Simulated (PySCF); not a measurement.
Computed properties of Ga(F)(OH)2(OH2) (FGaH4O3), SMILES O.[OH][Ga]([OH])[F] (of its parts, which are bonded in the computed structure), neutral, multiplicity 1

Ga(F)(OH)2(OH2) (FGaH₄O₃), SMILES O.[OH][Ga]([OH])[F] (of its parts, which are bonded in the computed structure), neutral, multiplicity 1. Geometry optimised at B3LYP-D3(BJ)/def2-SVP. Other conformers were not sampled. All values are computed for the isolated molecule unless a solvent is named; none is compared with measurement here.

**Structure.** All 21 harmonic modes at B3LYP-D3(BJ)/def2-SVP (PySCF) are real, so it is a minimum.

**Vibrations.** The strongest infrared lines (harmonic, unscaled, degenerate partners summed) lie at 612 cm⁻¹ (256 km/mol, H 74 %, O 19 %), 3796 cm⁻¹ (161 km/mol, H 93 %), 729 cm⁻¹ (134 km/mol, O 66 %, Ga 25 %, H 8 %). The softest mode is at 84 cm⁻¹ and the zero-point energy is 34.0 kcal/mol.

**Electronic structure.** CAM-B3LYP/def2-TZVP (PySCF) places the frontier levels at -10.23 and 0.26 eV, a gap of 10.49 eV, and gives a dipole moment of 2.13 D and a mean polarisability of 37.3 bohr³. PBE/def2-TZVP (PySCF) at the same geometry gives -6.92 and -1.51 eV, so its gap is 5.08 eV narrower. An orbital gap is neither the optical nor the fundamental gap.

**Excitations.** TDDFT-CAM-B3LYP/def2-SVPD (PySCF) has S1 at 6.71 eV (185 nm, f = 0.007, weak); the most intense of the 10 singlets computed lies at 7.55 eV (f = 0.13). T1 (TDA) is at 6.31 eV. TDDFT-PBE/def2-SVPD (PySCF) puts S1 at 5.39 eV. No vertical singlet excitation falls in the visible range (under 3.1 eV).

**NMR.** GIAO shifts at KT2/pcSseg-1 (PySCF) (non-relativistic, atoms alike by connectivity averaged): ¹H from 1.3 to 3.4 ppm against TMS; ¹⁹F at -215.7 ppm against CFCl3.
